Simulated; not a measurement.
BrH3OSi2, SMILES `[SiH3]O[Si]Br`. Charge 0, multiplicity 1.

```xyz
7

Si    0.4457    0.3897   -0.7309
O     0.2007    0.5313    0.9081
Si   -0.5587   -0.1231    2.1888
Br   -1.6637   -1.8859    1.2255
H     1.0587   -0.9257   -1.0294
H    -0.8482    0.5312   -1.4387
H     1.3655    1.4825   -1.1234
```

What are the harmonic wavenumbers in cm⁻¹ at PBE0-D4/def2-TZVP (finite differences of forces, unscaled)? (An estimate is asked.)

The calculation gave: 66, 79, 130, 251, 393, 609, 719, 726, 946, 955, 956, 1070, 2247, 2255, 2255.

Is this a minimum?

Yes, all 15 modes are real.

Give the ideal-gas thermochemistry at 298.15 K and 1 bar (rigid rotor, harmonic oscillator; point group Cs, symmetry number 1).

Zero-point energy 81.7 kJ/mol; H(298) − E = 101.0 kJ/mol; entropy 353.1 J/(mol·K), of which translation 171.8, rotation 117.5, vibration 63.8; G(298) − E = -4.3 kJ/mol. Modes under 100 cm⁻¹ are hindered rotations or soft bends, so the harmonic entropy is rough.

And at 400, 500, 600, 800 and 1000 K?


```tsv
T (K)	H − E (kJ/mol)	S (J/mol/K)	G − E (kJ/mol)
400	110.7	381.1	-41.7
500	121.4	404.8	-81.0
600	132.9	425.8	-122.6
800	157.8	461.5	-211.4
1000	184.4	491.2	-306.8
```

Wall times of runs on this molecule (7 atoms): PBE0-D4/def2-TZVP relaxation, 39 s; PBE0-D4/def2-TZVP vibrational analysis, 2.3 min. They ran on 2 threads (processor not recorded). The program was a development build.
